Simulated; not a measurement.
Results of a calculation; reference values are marked as such.
Species: the nobelium ion No2+. Configuration: [Rn] 5f13.5 7s0.5 (fractional occupations, a model configuration). Code: a radial shooting solver on a logarithmic mesh with Libxc functionals. Model: scalar-relativistic Kohn-Sham, BLYP, spin-polarised, spherical densities, finite nucleus; open shells are filled with parallel spins first (spin-orbit coupling, left out, can overturn this in heavy ions); Fermi nuclear charge, rms radius 5.9 fm (estimated from 0.836 A^(1/3) + 0.57 fm).

X-ray form factor f0, the Fourier transform of the density (f0(0) = 100):

| sin(theta)/lambda (1/angstrom) | f0 (electrons) |
|---|---|
| 0.05 | 99.013 |
| 0.1 | 96.275 |
| 0.15 | 92.305 |
| 0.2 | 87.654 |
| 0.25 | 82.760 |
| 0.3 | 77.931 |
| 0.4 | 69.135 |
| 0.5 | 61.819 |
| 0.6 | 55.831 |
| 0.8 | 46.689 |
| 1 | 40.027 |
| 1.25 | 33.766 |
| 1.5 | 28.758 |
| 2 | 20.998 |

Timing: the calculation behind this took 0.45 s on one thread (processor not recorded).
